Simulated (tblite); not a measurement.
C$_{2}$H$_{5}$Si, charge +1, singlet, geometry from GFN2-xTB (a state made from the parent by changing its charge); IPEA1-xTB run with tblite 0.6.0.

tblite was given this input:
```
$ tblite run mol.xyz --method ipea1 --charge 1 --spin 0 --json tblite.json --no-restart

# file mol.xyz
8

C      1.81682195    -0.10454548     0.18698269
Si     0.09157273    -0.00740598     0.00564795
C     -1.75334357     0.10492097    -0.17445794
H      2.28077069    -0.81557719     0.85973539
H      2.48707962     0.52866294    -0.38161051
H     -2.06899649     1.14429443    -0.33153157
H     -2.10498145    -0.49009214    -1.02813856
H     -2.25676100    -0.26585735     0.72732560
```

What the program printed (banner, timings and long lists left out):

```
xTB calculator
 | screened Coulomb repulsion
 | Coulomb electrostatics
 |  * isotropic Klopman-Ohno-Mataga-Nishimoto electrostatics
 |  * onsite third-order electrostatics
 | DFT-D3(BJ) dispersion correction

halogen bonding energy    0.0000000000000E+00 Eh
repulsion energy          1.7749148822618E-01 Eh
dispersion energy        -1.9783712317955E-03 Eh
number of electrons       1.6000000000000E+01 e
integral cutoff           4.0000000000000E+01 bohr

------------------------------------------------------------
  cycle        total energy    energy error   density error
------------------------------------------------------------
      1     -8.439411635635  -8.6149248E+00   6.6618613E-01
      2     -8.097915420535   3.4149622E-01   4.4058351E-01
      3     -8.554072380378  -4.5615696E-01   4.0717850E-01
      4     -8.899887117657  -3.4581474E-01   1.2092110E-01
      5     -8.942750532234  -4.2863415E-02   3.5214364E-02
      6     -8.945278388249  -2.5278560E-03   9.1016804E-03
      7     -8.945304977600  -2.6589351E-05   5.5613301E-03
      8     -8.945372540446  -6.7562846E-05   2.3533114E-03
      9     -8.945390568887  -1.8028441E-05   2.7514106E-04
     10     -8.945390832526  -2.6363835E-07   1.1277674E-04
     11     -8.945390853220  -2.0694673E-08   1.5549720E-05
------------------------------------------------------------

electronic energy        -9.1209039702146E+00 Eh
total energy             -8.9453908532202E+00 Eh

Post processing:
 | Mayer-Wiberg bond orders

[Info] JSON dump of results written to 'tblite.json'
```
